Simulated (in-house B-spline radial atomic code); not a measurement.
**Ionising the mendelevium ion Md¹⁹⁺ with different functionals**

Computed with a radial B-spline atomic code at the basis-set limit: scalar-relativistic (spin-free X2C) Hamiltonian, Fermi nucleus of rms radius 5.89206 fm, spin-polarised at highest spin, spherical fractional occupations for the functionals. The ionisation energy is the difference of two self-consistent energies, [Xe] 4f14 5d10 5f2 6s2 → [Xe] 4f14 5d10 5f1 6s2, without Breit or QED terms; ε is the level of the shell that loses the electron (its least bound occupied spin orbital). There is no spin-orbit coupling in this Hamiltonian.

Hybrids are left out here: with spherical fractional occupations of an open shell their exact exchange keeps a self-interaction that integer-occupation calculations don't have.

```csv
method,rung,ΔSCF (eV),-ε(5f) (eV)
LDA exchange-only,LDA,394.55,380.57
RPBE,GGA,396.48,382.50
PW91,GGA,?,?
TPSS,meta-GGA,?,?
revTPSS,meta-GGA,396.25,382.29
```

Problem. What does PW91 give?

Solution. ΔSCF 396.63 eV, and -ε(5f) = 382.64 eV.

Problem. What does TPSS give?

Solution. ΔSCF 396.22 eV, and -ε(5f) = 382.27 eV.

Problem. How do they compare with the NIST value?

Solution. NIST lists 412 eV ± 21 (tabulated theory, ground level to ground level). Errors run from -17.45 to -15.37 eV; all lie within about twice that uncertainty, so the table can't rank the methods.

Cost: 5 timed runs behind this took 0.46 to 0.95 s of wall time each (median 0.53 s), on one thread (processor not recorded).
